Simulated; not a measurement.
Reactions of CH9BOSi2 (`COB[SiH2][SiH3]`).

Calculated with an electronic-structure code (gas phase, PBE0-D4/def2-TZVP geometries, no zero-point term in ΔE). CCSD(T)/CBS adds triple-zeta CCSD(T) − MP2 to the extrapolated MP2 energy (def2 sets, frozen cores). This one scheme is used for every species. DFT in def2-TZVPP. Elements past krypton have def2 core potentials. For Ge, Sn outer-core shells are correlated without core-valence functions, which leaves a few kJ/mol of doubt a bond. Scalar relativity is left out up to krypton. One conformer a species, not always the lowest.

```tsv
reaction	CCSD(T)/CBS(def2) (kcal/mol)
`COB[SiH2][SiH3]` + H₂S → `[SiH3][SiH2]S` + `BOC`	-16.4
`COB[SiH2][SiH3]` + `OBS` → `OB(S)[SiH2][SiH3]` + `BOC`	-0.6
`COB[SiH2][SiH3]` + `[GeH3][SnH3]` → `[SiH3][SiH2][BH][GeH3]` + `C[O][SnH3]`	42.6
`COB[SiH2][SiH3]` + `C=C(S)Cl` → `C=C(Cl)BOC` + `[SiH3][SiH2]S`	?
`COB[SiH2][SiH3]` + `FC[SiH3]` → `[SiH3]B[SiH2][SiH3]` + `COCF`	39.4
```

(1) Fill in the missing values. (An estimate is asked.)

Largest T1 diagnostic: 0.015, for `[SiH3]B[SiH2][SiH3]`.

Answers

(1) The program gave: `COB[SiH2][SiH3]` + `C=C(S)Cl` → `C=C(Cl)BOC` + `[SiH3][SiH2]S`: -34.4 kcal/mol.

Wall-clock times of runs on species here (3 to 14 atoms): PBE0-D4/def2-TZVPP single point (14 runs), 0.25 to 5.5 s each; PBE0-D4/def2-TZVP vibrational analysis (9 runs), 2.9 s to 1.8 min each. They ran on 2 to 4 threads of various Arm Neoverse and Intel Xeon processors (where recorded). Some hosts were shared, so the times are rough. The program was a development build.
